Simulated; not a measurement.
The gradient vanishes at this geometry of W(O)Cl3 (point group C1).

```xyz
5

W      0.4238     0.1313    -0.0370
O      1.8895    -0.3930    -0.7193
Cl     0.7086     0.4591     2.2142
Cl    -1.1904     0.7067    -1.7381
Cl    -1.8316    -0.9043     0.2802
```
Charge 0, spin multiplicity 4.

Task: Minimum or saddle, according to PBE/def2-TZVP with def2 ECPs, unrestricted as run?

Result: Minimum. Harmonic wavenumbers (cm⁻¹): 58, 102, 122, 160, 200, 243, 316, 379, 999. At this level the state lies 70.2 kcal/mol above the end found at multiplicity 2. At this point <S²> = 3.76. Spin–orbit coupling is left out, which matters for heavy atoms.
